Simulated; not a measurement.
`C[CH2][Al]([OH])[F]` + HBr → `C[CH2][Al]([F])[Br]` + H₂O at 500 K and 1 bar (ligand exchange at the Al–O bond).

Program: an electronic-structure code. Geometries: PBE0-D4/def2-TZVP. ΔE: electronic, gas phase. CCSD(T)/CBS is the MP2 limit (def2-TZVPP, def2-QZVPP) plus CCSD(T) − MP2 in def2-TZVPP, frozen cores. This one scheme is used for every species. For Br outer-core shells are correlated without core-valence functions, which leaves a few kJ/mol of doubt a bond. Scalar relativity is left out up to krypton. Each species was taken in one conformer, which may not be the lowest.

```tsv
species	CCSD(T)/CBS energy (Eh)	H − E (kJ/mol)	S (J/(mol·K))
`C[CH2][Al]([OH])[F]`	-496.85081	261.8	426.4
HBr	-2573.91920	30.5	213.7
`C[CH2][Al]([F])[Br]`	-2994.40172	226.7	438.2
H₂O	-76.37941	73.2	206.3
```

H − E and S are ideal-gas, rigid-rotor, harmonic terms from PBE0-D4/def2-TZVP, for one conformer and one mirror image of each species. 1 Eh = 2625.50 kJ/mol, R = 8.31446 J/(mol·K).

**Question.** By hand: ΔE, ΔH, ΔS and ΔG.

**Answer.** ΔE = (-2994.40172) + (-76.37941) − (-496.85081) − (-2573.91920) = -0.01112 Eh = -29.2 kJ/mol. Δ(H − E) = 226.7 + 73.2 − 261.8 − 30.5 = 7.6, so ΔH = -21.6 kJ/mol. ΔS = 438.2 + 206.3 − 426.4 − 213.7 = 4.4 J/(mol·K). ΔG = -21.6 − 500 × (4.4)/1000 = -23.8 kJ/mol.

**Question.** By hand: the equilibrium constant, and the temperature at which ΔG would vanish if ΔH and ΔS stayed fixed.

**Answer.** log₁₀ K = −ΔG/(RT ln 10) = 2.5. ΔH and −TΔS have one sign here, so there is no such temperature.

The number of gas molecules stays the same, so ΔS is small and ΔH decides. A doubt of 5 kJ/mol in ΔE shifts log₁₀ K by 0.5 here. Other conformers and mirror images would add mixing entropy, several J/(mol·K) or more a flexible species. Modes under 60 cm⁻¹, often nearly free rotors, make the harmonic entropy too high. These are equilibria of isolated gas molecules and say nothing of rates. Largest T1 diagnostic: 0.011 (customary marks: 0.02 for closed shells, 0.045 for open ones).

ΔS is within the doubt of such terms, so its sign, and with it that verdict, could turn.

Wall times of runs on species here (2 to 11 atoms): PBE0-D4/def2-TZVPP single point (4 runs), 0.2 to 3.2 s each on 2 to 4 threads; CCSD(T)/def2-QZVPP single point (2 runs), 1.4 to 6.5 s each on 2 threads; PBE0-D4/def2-TZVP relaxation (4 runs), 0.8 to 40 s each on 2 to 4 threads; MP2/def2-QZVPP single point (2 runs), 16 to 25 s each on 4 threads; PBE0-D4/def2-TZVP vibrational analysis (4 runs), 0.8 s to 2.6 min each on 2 to 4 threads; CCSD(T)/def2-TZVPP single point (4 runs), 0.3 s to 4 min each on 2 to 4 threads. They ran on AMD EPYC 7R13 or Arm Neoverse V2 (where recorded). Some hosts were shared, and the program was a development build.
